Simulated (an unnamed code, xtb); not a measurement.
One start, two levels: C2H6Cl2Si (intended: SMILES ClC[SiH2]CCl), torsions set: Cl1-C2-Si3-C4 = 60 deg, C2-Si3-C4-Cl5 = 180 deg.

```xyz
11

Cl     1.4168    -0.2625     2.0918
C      0.4279    -1.2264     0.9713
Si    -0.7248    -0.1131     0.0076
C      0.2378     1.1439    -0.9873
Cl    -0.8768     2.1910    -1.8950
H     -0.1729    -1.9548     1.5535
H      1.0879    -1.7742     0.2678
H     -1.4984    -0.9457    -0.9249
H     -1.6529     0.5683     0.9223
H      0.8984     0.6123    -1.7025
H      0.8572     1.7611    -0.3047
```
Charge 0, spin multiplicity 1.

With GFN2-xTB in xtb 6.7.1 the first stationary point (minimum) lies 2.90 kcal/mol below the start; the intended bonds are there; point group C1.

Question: What does PBE0/def2-TZVP, restricted in the unnamed code give from the same start?

Answer: The same connectivity: the first stationary point (minimum) lies 1.29 kcal/mol below the start; the intended bonds are there; point group C1.
Bonds (Å): Cl1–C2 1.788, C2–Si3 1.887, C2–H6 1.091, C2–H7 1.091, Si3–C4 1.882, Si3–H8 1.487, Si3–H9 1.482, C4–Cl5 1.786, C4–H10 1.091, C4–H11 1.090; angles (°): Cl1–C2–Si3 110.1, Cl1–C2–H6 107.4, Cl1–C2–H7 107.4, Si3–C2–H6 111.5, Si3–C2–H7 112.2, H6–C2–H7 108.0, C2–Si3–C4 110.0, C2–Si3–H8 108.3, C2–Si3–H9 109.3, C4–Si3–H8 109.2, C4–Si3–H9 109.6, H8–Si3–H9 110.4, Si3–C4–Cl5 108.8, Si3–C4–H10 112.3 (the first ones only). PBE0: Another start of this set ends 0.69 kcal/mol lower at this level (same bonds; that end against this one: another conformation, C–Si–C–Cl torsions 62° against 59/179°; C2). Bonds are judged by distance (1.2 times the sum of covalent radii, 1.32 for bridging hydrogen, 1.5 where pieces are held stiffly; atoms across a flat four-ring of two O, N, S or halogen bridges, and doubly bridged s-block atoms, are not joined).
